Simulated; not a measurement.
Input (HF/def2-TZVP):

Input:
```yaml
crystal:
  periodic: [false, false, false]
  atoms:
    - {symbol: Cu, position_ang: [-0.00000000, -0.00000000, -1.14569503]}
    - {symbol: Cu, position_ang: [0.00000000, 0.00000000, 1.14569503]}
basis:
  gaussian:
    orbitals: def2-TZVP
hamiltonian:
  xc: {name: HF}
relax: {f_tol: 0.003, max_steps: 100}
```

End of the output:

```
mean field -89195.21591832 eV, -3277.8637263095 hartree, gradient 9.1e-6 eV, S^2 0.000000; 0 other end points of the search recorded, 0 dependent functions left out
the calculation of the forces begins
reference -89195.21591832 eV, -3277.8637263095 hartree; 29, 29 occupied and 61, 61 virtual orbitals, 974 factors
relax step   4: F+E_penalty+E_count = -89195.21591832 eV  Δ(F+E_penalty+E_count) = -2.901e-5 eV  max|allowed force component| = 9.215e-4 eV/Å  Δτ_max = 0.0020 Å  (45 SCF iters, accepted)
integrals: 0.04 GiB planned
974 factors; integrals over basis functions are off by at most 3.1e-4 eV
mean field: 0.29 GiB planned
mean field evaluation 64: about -89195.2159 eV, gradient 9.1e-2 eV
mean field -89195.21591832 eV, -3277.8637263095 hartree, gradient 9.1e-6 eV, S^2 0.000000; 1 other end points of the search recorded, 0 dependent functions left out
the calculation of the forces begins
reference -89195.21591832 eV, -3277.8637263095 hartree; 29, 29 occupied and 61, 61 virtual orbitals, 974 factors
Total energy: -89195.21591832 eV, -3277.8637263095 hartree
Atom 0 at    -0.000000     0.000000    -1.219378 Å, force     0.000000    -0.000000    -0.000921 eV/Å
Atom 1 at     0.000000    -0.000000     1.219378 Å, force     0.000000     0.000000     0.000921 eV/Å
Dipole moment:     0.000000     0.000000     0.000000 e Å
```
